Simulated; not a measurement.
Reactions of C₂H₆AsNSi (`C#CN[AsH][SiH3]`).

Computed with an electronic-structure code on PBE0-D4/def2-TZVP structures; ΔE is electronic, products minus reactants. CBS: MP2 limit from def2 TZ/QZ plus the TZ coupled-cluster correction, frozen cores. This one scheme is used for every species. For As outer-core shells are correlated without core-valence functions, which leaves a few kJ/mol of doubt a bond. Scalar relativity is left out up to krypton. Each species was taken in one conformer, which may not be the lowest.

Question: Order these by ΔE at CCSD(T)/CBS, lowest first. (Estimate.)
A. `C#CN[AsH][SiH3]` + CH₃OH → `CO[AsH][SiH3]` + `C#CN`
B. `C#CN[AsH][SiH3]` + `C#CCC` → `C[AsH][SiH3]` + `C#CCNC#C`
C. `C#CN[AsH][SiH3]` + CH₃OH → `O[AsH][SiH3]` + `C#CNC`
D. `C#CN[AsH][SiH3]` + NH₃ → `N[AsH][SiH3]` + `C#CN`

Answer: C (-0.28 eV), A (-0.04 eV), D (+0.08 eV), B (+0.24 eV).

Largest T1 diagnostic: 0.013, for `C#CN[AsH][SiH3]`.

Wall times of runs on species here: PBE0-D4/def2-TZVP vibrational analysis (10 runs), 7.5 s to 13 min each. They ran on 2 to 4 threads of various AMD EPYC and Arm Neoverse processors (where recorded). Some shared hosts; development build.
